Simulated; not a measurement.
Values are calculated unless marked as measured or tabulated.
Effect of the nuclear size on the radium ion Ra+, [Rn] 7s1. Level of theory: Dirac Kohn-Sham, PBE, spin-unpolarised, spherical densities, finite nucleus; Fermi nuclear charge, rms radius 5.7211 fm (a radial shooting solver on a logarithmic mesh with Libxc functionals). The rms radius is varied about that value; shifts are against it.

| rms radius (fm) | total energy shift (eV) | density at nucleus (e/bohr^3) | 1s1/2 shift (meV) | 2s1/2 shift (meV) | 6s1/2 shift (meV) | 6p1/2 shift (meV) | 7s1/2 shift (meV) | 7p1/2 (empty) shift (meV) |
|---|---|---|---|---|---|---|---|---|
| 4.9545 | -61.6 | 4.772e+06 | -24200 | -3900 | -9.15 | 0.836 | -1.01 | 0.299 |
| 5.2291 | -40.1 | 4.642e+06 | -15700 | -2540 | -5.94 | 0.543 | -0.655 | 0.194 |
| 5.7211 | 0 | 4.434e+06 | 0.000 | 0.000 | 0.000 | 0.000 | 0.000 | 0.000 |
| 6.2932 | 48.8 | 4.223e+06 | 19100 | 3080 | 7.23 | -0.659 | 0.797 | -0.236 |
| 6.6651 | 81.7 | 4.101e+06 | 32000 | 5170 | 12.1 | -1.10 | 1.33 | -0.395 |

Slopes of the eigenvalues against <r^2> in GHz/fm^2, as finite differences over the two radii next to the reference (eigenvalue slopes, not the field-shift constants of lines): 1s1/2 687000, 2s1/2 111000, 6s1/2 260, 6p1/2 -23.7, 7s1/2 28.6, 7p1/2 (empty) -8.49.

Cost: 5 timed runs behind this took 0.15 s of wall time each, on one thread (processor not recorded).
